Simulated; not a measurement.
Born–Oppenheimer molecular dynamics of BH5InNOS (10 atoms, charge 0, multiplicity 1). It starts at the highest image of a converged band. Of that band: Neighbouring images differ by up to 3.2 eV, so the band resolves the path poorly. A vibrational analysis at the climbing image gives one clearly imaginary mode, 1421i cm⁻¹: a first-order saddle point.

Theory: RKS BHLYP/def2-SVP.

```yaml
ensemble: NVE (velocity Verlet)
time_step: 0.5 fs
steps_asked: 200
starting_velocities_drawn_for: 100 K
seed: 9306
```

First frame:

```xyz
10
Properties=species:S:1:pos:R:3
N 0.904 1.231 1.627
In 0.695 0.246 -0.129
O 1.938 1.151 -1.411
B -0.522 -1.565 -0.563
S -2.297 -1.687 -0.919
H 1.698 1.842 1.739
H 0.660 0.818 2.512
H 1.993 0.780 -2.288
H -1.924 -2.287 0.286
H -3.145 -0.530 -0.853
```

Task: What does the run give?

Result: All steps were run.

```
steps done                                               : 200
time covered                                             : 100 fs
mean temperature over the second half                    : 428 K
spread of the potential energy over the second half      : 13.0 meV per atom
mean potential energy of the second half above the start : -33.9 meV per atom
```

The conserved energy stayed within 0.084 meV per atom of its start (net change -0.029 meV per atom), so the integration is sound. The system heated up, since it started high on the potential surface and ran downhill. A run of 0.1 ps of so small a system gives no equilibrium averages. The orbitals stay closed-shell, which can raise the energy where a bond breaks towards radicals; this wasn't checked here.

Task: What happens to the structure?

Result: The step under study would form S5–H9 and break B4–H9. These pairs go: S5–H9 1.40 → 1.34 Å, B4–H9 1.79 → 2.45 Å. In the last frame they stand as after the step (other bonds may differ from the relaxed reactants and products). It ends as one piece, BH5InNOS. Pairs count as bonded within 1.25 times the sum of covalent radii (0.12 Å more for H–H). The details hang on the random start.

Task: How do temperature and energy run in time?

Result: 
```json
{"time (fs)": "0.0", "T (K)": "100", "potential energy less start (eV)": "0.000", "conserved less start (meV/atom)": "0.00"}
{"time (fs)": "8.0", "T (K)": "200", "potential energy less start (eV)": "-0.103", "conserved less start (meV/atom)": "0.04"}
{"time (fs)": "16.0", "T (K)": "413", "potential energy less start (eV)": "-0.324", "conserved less start (meV/atom)": "0.00"}
{"time (fs)": "24.0", "T (K)": "486", "potential energy less start (eV)": "-0.399", "conserved less start (meV/atom)": "-0.03"}
{"time (fs)": "32.0", "T (K)": "414", "potential energy less start (eV)": "-0.325", "conserved less start (meV/atom)": "0.04"}
{"time (fs)": "40.0", "T (K)": "673", "potential energy less start (eV)": "-0.593", "conserved less start (meV/atom)": "-0.04"}
{"time (fs)": "48.0", "T (K)": "418", "potential energy less start (eV)": "-0.328", "conserved less start (meV/atom)": "0.01"}
{"time (fs)": "56.0", "T (K)": "212", "potential energy less start (eV)": "-0.115", "conserved less start (meV/atom)": "0.05"}
{"time (fs)": "64.0", "T (K)": "454", "potential energy less start (eV)": "-0.366", "conserved less start (meV/atom)": "-0.03"}
{"time (fs)": "72.0", "T (K)": "648", "potential energy less start (eV)": "-0.567", "conserved less start (meV/atom)": "-0.04"}
{"time (fs)": "80.0", "T (K)": "338", "potential energy less start (eV)": "-0.245", "conserved less start (meV/atom)": "0.08"}
{"time (fs)": "88.0", "T (K)": "512", "potential energy less start (eV)": "-0.426", "conserved less start (meV/atom)": "-0.01"}
{"time (fs)": "96.0", "T (K)": "368", "potential energy less start (eV)": "-0.277", "conserved less start (meV/atom)": "0.01"}
```

Run time: 10 min on 2 threads of Arm Neoverse V2, on a shared host, peak memory 0.27 GiB.
